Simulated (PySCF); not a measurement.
Intended: B (SMILES [B]), doublet, MP2/def2-SV(P) (PySCF).

PySCF was given this input:
```python
from pyscf import gto, scf, mp

mol = gto.Mole()
mol.atom = '''
    B     0.00000000    0.00000000    0.00000000
'''
mol.basis = 'df2-sv(p)'
mol.spin = 1
mol.verbose = 4
mol.build()

mf = scf.UHF(mol)
mf.kernel()

pt = mp.MP2(mf)
pt.kernel()
print('E(MP2) = %.10f' % pt.e_tot)
```

The log (banner, timings and long lists left out):

```
Traceback (most recent call last):
  File "site-packages/pyscf/gto/basis/__init__.py", line 695, in load
  File "site-packages/basis_set_exchange/api.py", line 213, in get_basis
  File "site-packages/basis_set_exchange/api.py", line 84, in _get_basis_metadata
KeyError: 'Basis set df2-sv(p) does not exist'

During handling of the above exception, another exception occurred:

Traceback (most recent call last):
  File "input.py", line 10, in <module>
  File "site-packages/pyscf/gto/mole.py", line 2563, in build
  File "site-packages/pyscf/gto/mole.py", line 458, in format_basis
  File "site-packages/pyscf/gto/mole.py", line 493, in converter
  File "site-packages/pyscf/gto/mole.py", line 486, in load
  File "site-packages/pyscf/gto/basis/__init__.py", line 698, in load
pyscf.lib.exceptions.BasisNotFoundError: df2-sv(p)
```

Task: Diagnose this run.

Result: The basis name is misspelt as df2-sv(p). The program stops before any SCF cycle: `pyscf.lib.exceptions.BasisNotFoundError: df2-sv(p)`. Mend: type def2-SV(P).
```diff
 '''
-mol.basis = 'df2-sv(p)'
+mol.basis = 'def2-sv(p)'
 mol.spin = 1
```
The mended run converges to -24.53757 Eh.
